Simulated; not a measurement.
# Relative stability

The two ends of one reaction step of C₃H₇AlCl₂, singlet (PBE0-D4/def2-TZVP).

A:

Al1  (-0.495, -0.937, 0.041)
C2  (0.797, -1.001, 1.486)
Cl3  (-0.140, -2.132, -1.674)
Cl4  (-2.544, -0.627, 0.494)
C5  (-0.322, 1.083, -1.551)
C6  (0.064, 1.499, -0.341)
H7  (1.823, -0.915, 1.121)
H8  (0.626, -0.222, 2.234)
H9  (0.713, -1.966, 1.996)
H10  (-1.372, 1.027, -1.820)
H11  (0.396, 0.802, -2.312)
H12  (1.113, 1.583, -0.079)
H13  (-0.660, 1.807, 0.407)
(Å)

B:

```tsv
atom	x (Å)	y (Å)	z (Å)
Al1	-1.1831	-1.2283	-0.9247
C2	0.9906	0.0796	1.2209
Cl3	-0.9834	-2.7937	-2.2980
Cl4	-2.6418	-1.4659	0.5596
C5	-0.1227	0.3947	-1.0321
C6	0.1955	1.0159	0.3278
H7	1.9270	-0.2221	0.7430
H8	1.2383	0.5438	2.1779
H9	0.4233	-0.8321	1.4477
H10	-0.6681	1.1049	-1.6666
H11	0.7996	0.1605	-1.5766
H12	0.7582	1.9454	0.1867
H13	-0.7333	1.2972	0.8343
```

Program: an electronic-structure code. Basis: def2-TZVPP. Cores are frozen in the correlated methods. B3LYP uses VWN-RPA correlation.

Which structure is lower at CCSD(T), and by how much? (An estimate is asked for; the value comes from the calculation.)

The calculation gives: B, by 49.6 kJ/mol (electronic energy, against the other). By their contacts, A is a complex of CH₃AlCl₂ ([CH3][Al]([Cl])[Cl]) + C₂H₄ (C=C) and B is C₃H₇AlCl₂ ([CH3][CH2][CH2][Al]([Cl])[Cl]).

All methods give the same order:

```csv
method,E(B) − E(A) (kJ/mol)
SPW92,-72.5
PBE-D4,-53.4
BLYP-D4,-37.9
r2SCAN-D4,-49.5
B97M-V,-53.7
PBE0-D4,-59.5
B3LYP-D4,-45.0
r2SCAN0-D4,-55.7
BHLYP-D4,-50.0
CAM-B3LYP-D4,-53.3
wB97X-V,-57.5
wB97M-V,-48.1
B2PLYP,-51.1
PBE-QIDH,-63.4
RPA on PBE,-50.9
HF,-46.4
MP2,-55.1
CCSD,-52.6
CCSD(T),-49.6
```

T1 diagnostic: at most 0.010.

Labels in which every atom is bracketed show which atoms are joined, not bond orders.

For scale, one of the runs: CCSD(T)/def2-TZVPP, 317 basis functions, launched by `dft run in.yaml --threads 8 --pin off --events-out ev --progress --plain --max-ram 19148MiB`. The run took 6.4 min on 8 CPU threads of an Intel Xeon (shared host), with 11 GiB of host memory at its peak.
